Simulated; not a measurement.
Fr70+, configuration [Ne] 3s2 3p5. Method: scalar-relativistic Kohn-Sham, exchange-only LDA, spin-polarised, spherical densities, point nucleus; open shells are filled with parallel spins first (spin-orbit coupling, left out, can overturn this in heavy ions); computed with a radial shooting solver on a logarithmic mesh with Libxc functionals.

Normalised radial functions P(r) = r R(r), r in bohr:

```
   r/bohr * 2p up, o 3s down, + 3d down (the largest magnitude, 4.06, reaches the edge; | marks zero, & curves that meet)
 0.001227                             &   o
 0.001523                             &    o
 0.001875                             +*   o
 0.002327                             +*    o
 0.002888                             +*    o
 0.003585                             + *    o
 0.004449                             + *    o
 0.005477                             +  *    o
 0.006798                             +   *  o
 0.008437                             +     *o
  0.01047                             +     o *
    0.013                             |+  o      *
    0.016                             |&            *
  0.01986                           o |+               *
  0.02465                       o     | +                  *
  0.03059                   o         |   +                   *
  0.03766                 o           |     +                    *
  0.04674                  o          |       +                  *
  0.05801                     o       |          +             *
    0.072                            o|              +     *
  0.08936                             |       o      *  +
     0.11                             |         *     o  +
   0.1365                             |    *            + o
   0.1695                             | *            +  o
   0.2103                             |*        + o
    0.261                             *    +o
   0.3214                             * &
   0.3989                             *&
    0.495                             &
```

2p up: eigenvalue -21486 eV, 0 radial nodes, <r> = 0.0566 bohr, 90 % of the charge inside 0.0922 bohr. 3s down: eigenvalue -9609.3 eV, 2 radial nodes at r = 0.0172, 0.0731 bohr, <r> = 0.151 bohr, 90 % of the charge inside 0.220 bohr. 3d down (empty): eigenvalue -8173.0 eV, 0 radial nodes, <r> = 0.134 bohr, 90 % of the charge inside 0.204 bohr.

Run time: the calculation behind this took 0.14 s on one thread (processor not recorded).
